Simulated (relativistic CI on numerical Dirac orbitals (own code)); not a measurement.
**Inner-shell lines of Sc XVIII**

These numbers are calculated, not measured: Dirac-Coulomb-Breit CI, separate exchange-only KLI orbitals for each configuration, model QED, unscaled Slater integrals (own radial code, finite nucleus).

Configuration list: 1s2.2s2, 1s.2s2.2p, 1s.2s2.3p, 1s2.2s.2p, 1s.2s.2p2, 1s.2s.2p.3p. Levels of other configurations are missing.

The table holds the strongest lines. The upper levels have an inner-shell vacancy. Auger decay, open to those above the ionisation limit, is not computed, and radiative decays to configurations outside the model are missing too. Absolute energies can be off by a few tenths of a per cent, so close lines can change order. LS names give the leading component, which can be well under half, for lower levels too. Brackets number the levels in order of energy.

```
E (eV)                  Upper                Lower   A (s⁻¹)  gA (s⁻¹)
4239.6    1s.2s.2p2 1D_2 [21]  1s2.2s.2p 1P°_1 [5]  6.53e+13  3.26e+14
4244.8    1s.2s.2p2 3P_2 [23]  1s2.2s.2p 1P°_1 [5]  2.20e+13  1.10e+14
4245.5    1s.2s.2p2 3P_1 [14]  1s2.2s.2p 3P°_2 [4]  5.63e+13  1.69e+14
4247.3    1s.2s.2p2 3D_3 [16]  1s2.2s.2p 3P°_2 [4]  1.03e+14  7.22e+14
4248.5    1s.2s.2p2 3D_1 [17]  1s2.2s.2p 3P°_2 [4]  4.02e+13  1.20e+14
4248.6    1s.2s.2p2 3P_0 [13]  1s2.2s.2p 3P°_1 [3]  2.74e+14  2.74e+14
4249.7    1s.2s.2p2 3P_1 [14]  1s2.2s.2p 3P°_1 [3]  1.93e+13  5.79e+13
4250.5    1s.2s.2p2 3D_2 [15]  1s2.2s.2p 3P°_1 [3]  1.40e+14  7.01e+14
4251.2    1s.2s.2p2 3P_2 [18]  1s2.2s.2p 3P°_2 [4]  2.27e+14  1.14e+15
4251.4    1s.2s.2p2 3P_1 [14]  1s2.2s.2p 3P°_0 [2]  1.60e+14  4.79e+14
4252.8    1s.2s.2p2 3D_1 [17]  1s2.2s.2p 3P°_1 [3]  1.08e+14  3.23e+14
4255.4    1s.2s.2p2 3P_2 [18]  1s2.2s.2p 3P°_1 [3]  1.10e+13  5.48e+13
4255.6    1s.2s.2p2 1P_1 [24]  1s2.2s.2p 1P°_1 [5]  3.15e+14  9.44e+14
4258.1   1s.2s2.2p 1P°_1 [12]     1s2.2s2 1S_0 [1]  2.05e+14  6.15e+14
4259.0    1s.2s.2p2 1S_0 [25]  1s2.2s.2p 1P°_1 [5]  9.18e+13  9.18e+13
4263.5    1s.2s.2p2 3S_1 [19]  1s2.2s.2p 3P°_2 [4]  5.47e+13  1.64e+14
4267.8    1s.2s.2p2 3S_1 [19]  1s2.2s.2p 3P°_1 [3]  2.61e+13  7.83e+13
4269.8    1s.2s.2p2 1D_2 [21]  1s2.2s.2p 3P°_2 [4]  1.18e+13  5.88e+13
4271.5    1s.2s.2p2 3P_1 [22]  1s2.2s.2p 3P°_2 [4]  3.49e+13  1.05e+14
4915.1  1s.2s.2p.3p 3P_2 [39]  1s2.2s.2p 3P°_2 [4]  7.27e+12  3.64e+13
4919.4  1s.2s.2p.3p 3P_2 [39]  1s2.2s.2p 3P°_1 [3]  1.50e+13  7.52e+13
4920.5  1s.2s.2p.3p 3D_2 [43]  1s2.2s.2p 3P°_2 [4]  1.69e+13  8.43e+13
4922.7  1s.2s.2p.3p 3D_1 [42]  1s2.2s.2p 3P°_1 [3]  1.98e+13  5.93e+13
4922.9  1s.2s.2p.3p 3D_3 [44]  1s2.2s.2p 3P°_2 [4]  3.02e+13  2.12e+14
4924.4  1s.2s.2p.3p 3D_1 [42]  1s2.2s.2p 3P°_0 [2]  1.19e+13  3.57e+13
4924.7  1s.2s.2p.3p 3D_2 [43]  1s2.2s.2p 3P°_1 [3]  1.36e+13  6.79e+13
4926.3  1s.2s.2p.3p 3S_1 [45]  1s2.2s.2p 3P°_2 [4]  2.39e+13  7.17e+13
4932.2  1s.2s.2p.3p 1P_1 [63]  1s2.2s.2p 1P°_1 [5]  4.33e+13  1.30e+14
4933.9  1s.2s.2p.3p 1D_2 [64]  1s2.2s.2p 1P°_1 [5]  3.34e+13  1.67e+14
4939.8  1s.2s.2p.3p 1S_0 [65]  1s2.2s.2p 1P°_1 [5]  3.55e+13  3.55e+13
4944.3  1s.2s.2p.3p 3D_3 [50]  1s2.2s.2p 3P°_2 [4]  1.38e+13  9.67e+13
4945.5  1s.2s.2p.3p 3D_2 [47]  1s2.2s.2p 3P°_1 [3]  1.17e+13  5.85e+13
4946.0  1s.2s.2p.3p 3P_2 [52]  1s2.2s.2p 3P°_2 [4]  9.83e+12  4.91e+13
4946.2   1s.2s2.3p 1P°_1 [35]     1s2.2s2 1S_0 [1]  4.87e+13  1.46e+14
4947.5  1s.2s.2p.3p 1D_2 [54]  1s2.2s.2p 3P°_2 [4]  7.42e+12  3.71e+13
```

The calculation behind this took 0.25 s of wall time on one thread (processor not recorded).
